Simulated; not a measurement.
Results at the PBE0-D4/def2-TZVP geometry: size of the dipole moment (B3LYP/def2-TZVPP) 2.62 D; HOMO energy (B3LYP/def2-TZVPP) -6.57 eV; LUMO energy (ωB97M-V/def2-TZVPP) 2.17 eV.

Each molecule was computed in one conformer, which needn't be the lowest.

Q: Which molecule gave them?
A. `[CH3][SnH2][CH2]Cl`
B. `[CH3][SnH]1[BH][NH]1`
C. `[NH2][GeH]1[NH]C[O]1`
D. `N#CC[SiH3]`

A: C. The others give `[CH3][SnH2][CH2]Cl`: 1.53, -7.33, 1.35; `N#CC[SiH3]`: 4.02, -8.72, 1.53; `[CH3][SnH]1[BH][NH]1`: 0.73, -6.18, 0.66.

B3LYP here is the variant with VWN-RPA as its local correlation; programs differ in this.

Wall times of runs on species here: PBE0-D4/def2-TZVP vibrational analysis (2 runs), 66 to 93 s each. They ran on 2 to 4 threads of AMD EPYC 7B13 or Intel Xeon 6975P-C. Shared hosts; development build.
